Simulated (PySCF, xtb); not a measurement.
Al2(mu-H)2(Br)4 (Al₂Br₄H₂), SMILES [Br][AlH][Br].[Br][AlH][Br] (of the two monomers; the molecule is their bridged dimer), neutral, multiplicity 1.

GFN2-xTB (xtb 6.7.1) at its own geometry gives an orbital gap of 4.54 eV and a dipole moment of 0.00 D.

The structure is a stationary point at PBE-D3(BJ)/def2-SVP. The isomer is the one that the SMILES or the coordinates give; other isomers of the formula were not compared.

### Question
What does ωB97X/def2-TZVP in PySCF give? (An estimate is asked for; the answer gives what the named calculation found.)

### Answer
gap 11.11 eV (levels -11.07 and 0.04 eV), dipole 0.00 D.
